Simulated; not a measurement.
Pd(edt)2 (C4H4PdS4), relaxed as a singlet with RKS r2SCAN-D4/def2-SVP, starting from the GFN2-xTB geometry. Force threshold 0.02 eV/Å.

In the def2 sets Pd takes a core potential; there is no spin–orbit coupling. The restricted singlet is unstable towards broken spin symmetry at other levels; at r2SCAN-D4/def2-SVP this wasn't settled.

Start:

Cartesian coordinates in Å:
```
Pd 0.000 0.000 0.000
S 0.645 0.798 -2.036
C -0.730 1.660 -2.549
C -1.863 1.750 -1.805
S -2.023 1.015 -0.277
H -0.646 2.136 -3.516
H -2.725 2.304 -2.146
S -0.644 -0.796 2.037
C 0.731 -1.658 2.550
C 1.861 -1.753 1.803
S 2.021 -1.018 0.276
H 0.648 -2.132 3.518
H 2.724 -2.306 2.145
```

```
step  energy (eV)  largest force component (eV/Å)  SCF passes
   1  -51016.8413                           0.830          24
   2  -51016.8814                           0.306          25
   3  -51016.8847                           0.158          24
   4  -51016.8867                           0.020          25
```

Force components are those of the run's own axes.

End:

```csv
atom,x (Å),y (Å),z (Å)
Pd1,0.000,0.000,0.000
S2,0.648,0.797,-2.040
C3,-0.724,1.662,-2.560
C4,-1.873,1.756,-1.801
S5,-2.026,1.017,-0.275
H6,-0.658,2.150,-3.540
H7,-2.740,2.322,-2.166
S8,-0.648,-0.797,2.039
C9,0.724,-1.662,2.559
C10,1.873,-1.756,1.801
S11,2.026,-1.017,0.275
H12,0.658,-2.150,3.540
H13,2.740,-2.321,2.166
```

By distances, no bond broke or formed. The bond that changes most is C9–C10, from 1.36 to 1.38 Å (atoms count from 1).

No frequencies were taken in this run, so the end may be a saddle point.

It took 32 s on 4 threads of Intel Xeon on a shared host.
